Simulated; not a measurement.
Two structures of CH3BClF, closed shell, reached by relaxing down either side of one saddle point (PBE0-D4/def2-TZVP). Energies are electronic, without zero-point energy. Basis: def2-TZVPP and def2-QZVPP; cores frozen in the correlated methods. Extrapolation: Hartree–Fock as exp(−7.88 √X), correlation as X^−2.97. First:

```json
{"atom": "B1", "x (Å)": "0.5014", "y (Å)": "-0.1959", "z (Å)": "0.6249"}
{"atom": "F2", "x (Å)": "1.0340", "y (Å)": "-1.3797", "z (Å)": "0.8598"}
{"atom": "C3", "x (Å)": "-0.4221", "y (Å)": "0.0623", "z (Å)": "-0.5963"}
{"atom": "H4", "x (Å)": "-0.4764", "y (Å)": "-0.7972", "z (Å)": "-1.2655"}
{"atom": "Cl5", "x (Å)": "0.8842", "y (Å)": "1.0750", "z (Å)": "1.7822"}
{"atom": "H6", "x (Å)": "-0.0879", "y (Å)": "0.9385", "z (Å)": "-1.1579"}
{"atom": "H7", "x (Å)": "-1.4332", "y (Å)": "0.2969", "z (Å)": "-0.2473"}
```

Second:

B1  (0.307, 0.872, 0.608)
F2  (0.579, -2.179, -0.196)
C3  (-0.578, 0.506, -0.390)
H4  (0.238, -1.301, -0.225)
Cl5  (1.393, 1.264, 1.814)
H6  (-0.345, 0.645, -1.441)
H7  (-1.594, 0.192, -0.169)
(Å)

(1) Which bonds change from the first to the second?

(2) Give the saddle point's structure and its height above each. (An estimate is asked for; the value comes from the calculation.)

No T1 diagnostic of these runs exceeds 0.013.

Answers

(1) CH₃BClF ([CH3][B]([F])[Cl]) → CH₂BCl ([CH2][B][Cl]) + HF; bonds formed: F2–H4; bonds broken: B1–F2, C3–H4.

(2) By the calculation: 4.021 eV above the first and 0.519 eV above the second (CCSD(T) at an estimated basis limit (MP2 extrapolated from triple and quadruple zeta, plus CCSD(T) − MP2 in triple zeta)).
| atom | x (Å) | y (Å) | z (Å) |
| --- | --- | --- | --- |
| B1 | 0.3497 | 0.2493 | 0.5450 |
| F2 | 0.4702 | -1.4727 | 0.5777 |
| C3 | -0.5738 | 0.3991 | -0.5228 |
| H4 | 0.2342 | -1.1307 | -0.3647 |
| Cl5 | 1.5443 | 0.9294 | 1.5622 |
| H6 | -0.6302 | 1.3169 | -1.0958 |
| H7 | -1.3944 | -0.2913 | -0.7017 |

Labels in which every atom is bracketed show which atoms are joined, not bond orders.

For scale, one of the runs: CCSD(T)/def2-TZVPP, 177 basis functions, launched by `dft run in.yaml --threads 2 --pin off --events-out ev --progress --plain --max-ram 4352MiB`. The run took 40 s on 2 CPU threads of an Intel Xeon Platinum 8259CL (shared host), with 1.7 GiB of host memory at its peak.
